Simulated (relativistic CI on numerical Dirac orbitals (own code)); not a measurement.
Calculated at this level of theory: Dirac-Coulomb-Breit CI, orbitals from a KLI potential per configuration, a model potential for QED, unscaled Slater integrals (own radial code, finite nucleus).

Configuration list (outside the closed core [Kr] 4d10 4f14): 5s²5p⁶5d¹⁰, 5s²5p⁶5d⁹5f, 5s²5p⁶5d⁹6s, 5s²5p⁶5d⁹5g, 5s²5p⁵5d¹⁰5f, 5s²5p⁶5d⁹6p, 5s²5p⁵5d¹⁰5g, 5s²5p⁶5d⁹6d, 5s5p⁶5d¹⁰5f, 5s²5p⁵5d¹⁰6s, 5s²5p⁶5d⁹7s, 5s²5p⁶5d⁹6f, 5s5p⁶5d¹⁰5g, 5s²5p⁶5d⁹7p, 5s²5p⁵5d¹⁰6p, 5s²5p⁶5d⁹7d, 5s²5p⁶5d⁹6g, 5p⁶5d¹⁰5f², 5p⁶5d⁹5f³, 5p⁶5d⁹5f²6s, 5p⁶5d⁹5f²5g, 5p⁵5d¹⁰5f³, 5p⁶5d⁹5f²6p, 5p⁵5d¹⁰5f²5g. Double excitations out of closed p, d and f shells are left out; levels of such configurations are missing from the list, as are those of other unlisted configurations, and high levels can miss mixing partners. These lack a partner that the ground configuration has and come out too high: 5s²5p⁶5d⁹6d, 5s²5p⁵5d¹⁰6s, 5s²5p⁶5d⁹7s, 5s²5p⁶5d⁹6f, 5s²5p⁶5d⁹7p.

At this charge energies of transitions that change n are usually good to better than 1 %, and those within a shell (Δn = 0) to a few per cent.

Outline of the computed level scheme of Lr XXVI. Lowest level of each configuration: 5s²5p⁶5d¹⁰ ¹S0 at 0.000 eV; 5s²5p⁶5d⁹5f ³P°0 at 155.291 eV; 5s²5p⁶5d⁹6s ³D3 at 161.623 eV; 5s²5p⁶5d⁹6p ³P°2 at 200.976 eV; 5s²5p⁶5d⁹6d ³S1 at 305.219 eV; 5s²5p⁶5d⁹5g ³D1 at 311.643 eV.

Some strong electric-dipole decays among the lowest 45 levels: 5s²5p⁶5d⁹5f ¹P°1 → 5s²5p⁶5d¹⁰ ¹S0 (6.1e+12 s⁻¹); 5s²5p⁶5d⁹6p ³D°1 → 5s²5p⁶5d¹⁰ ¹S0 (3.2e+12 s⁻¹); 5s²5p⁶5d⁹6p ¹P°1 → 5s²5p⁶5d¹⁰ ¹S0 (1.3e+12 s⁻¹); 5s²5p⁶5d⁹6d ³G4 → 5s²5p⁶5d⁹6p ³F°3 (3.8e+11 s⁻¹); 5s²5p⁶5d⁹6d ³D2 → 5s²5p⁶5d⁹6p ³P°2 (3.0e+11 s⁻¹); 5s²5p⁶5d⁹6d ³G5 → 5s²5p⁶5d⁹5f ³H°6 (2.4e+11 s⁻¹); 5s²5p⁶5d⁹6d ³F3 → 5s²5p⁶5d⁹6p ³F°3 (2.2e+11 s⁻¹); 5s²5p⁶5d⁹6d ³G4 → 5s²5p⁶5d⁹5f ³H°5 (2.1e+11 s⁻¹).

LS names give the leading component of a level, which can be under half, so a name can repeat, a term be missing and a line seem to break the LS rules.

The calculation behind this took 4.7 s of wall time on one thread of Arm Neoverse V2. The host was shared with other jobs.
